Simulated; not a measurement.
All-electron atom: U IV in [Rn] 5f2.75 6d0.25 (fractional occupations, a model configuration). Method: scalar-relativistic Kohn-Sham, LDA (Slater exchange, Perdew-Zunger correlation), spin-unpolarised, spherical densities, finite nucleus; Fermi nuclear charge, rms radius 5.8571 fm; computed with a radial shooting solver on a logarithmic mesh with Libxc functionals.

Local quantities along the radius. ELF = 1/(1 + alpha^2) is the electron localisation function; alpha = (tau - tau_W)/tau_unif compares the Pauli kinetic energy density with that of the uniform gas; -r V(r) is the screened charge that the Kohn-Sham potential presents (atomic units); r v_xc is r times the local exchange-correlation potential (hartree bohr); s = |grad rho|/(2 (3 pi^2)^(1/3) rho^(4/3)) is the reduced gradient. tau is taken from the large components.

r (bohr),ELF,alpha,-r V(r),r v_xc,s
0.001033,1.000,0.02141,91.33,-0.1219,0.9188
0.001411,0.999,0.02511,91.08,-0.1542,0.8033
0.001944,0.999,0.03111,90.73,-0.1945,0.7210
0.002677,0.998,0.04117,90.25,-0.2422,0.6706
0.003686,0.996,0.05937,89.60,-0.2965,0.6492
0.005076,0.991,0.09562,88.73,-0.3546,0.6557
0.006935,0.971,0.1734,87.61,-0.4101,0.6874
0.00955,0.881,0.3672,86.12,-0.4595,0.7334
0.01315,0.597,0.8211,84.18,-0.4994,0.7323
0.01811,0.345,1.377,81.70,-0.5473,0.5566
0.02494,0.440,1.128,78.57,-0.6393,0.3168
0.03435,0.698,0.6584,74.67,-0.7690,0.3038
0.04693,0.713,0.6351,70.06,-0.8672,0.4247
0.06462,0.421,1.174,64.45,-0.9117,0.4474
0.08899,0.438,1.133,57.95,-1.022,0.2183
0.1226,0.703,0.6506,50.69,-1.191,0.2968
0.1688,0.456,1.091,42.91,-1.200,0.4604
0.2306,0.397,1.232,35.10,-1.273,0.1732
0.3175,0.716,0.6296,27.33,-1.471,0.2956
0.4373,0.454,1.098,20.61,-1.359,0.5499
0.6022,0.427,1.158,15.12,-1.290,0.3240
0.8293,0.626,0.7732,10.72,-1.324,0.4654
1.133,0.376,1.289,7.562,-1.206,0.5694
1.56,0.555,0.8949,5.484,-1.151,0.5635
2.149,0.577,0.8561,4.333,-1.004,1.041
2.959,0.144,2.439,3.735,-0.6917,2.392
4.075,0.004,15.96,3.373,-0.3701,6.478
5.567,0.000,125.7,3.161,-0.1607,20.41

On this mesh the ELF has minima near r = 0.018, 0.076, 0.20, 0.51, 1.1 bohr, which separate the shells, and maxima near 0.040 (0.74), 0.12 (0.70), 0.32 (0.72), 0.83 (0.63), 1.8 (0.63).

Run time: the calculation behind this took 0.18 s of wall time on one thread (processor not recorded).
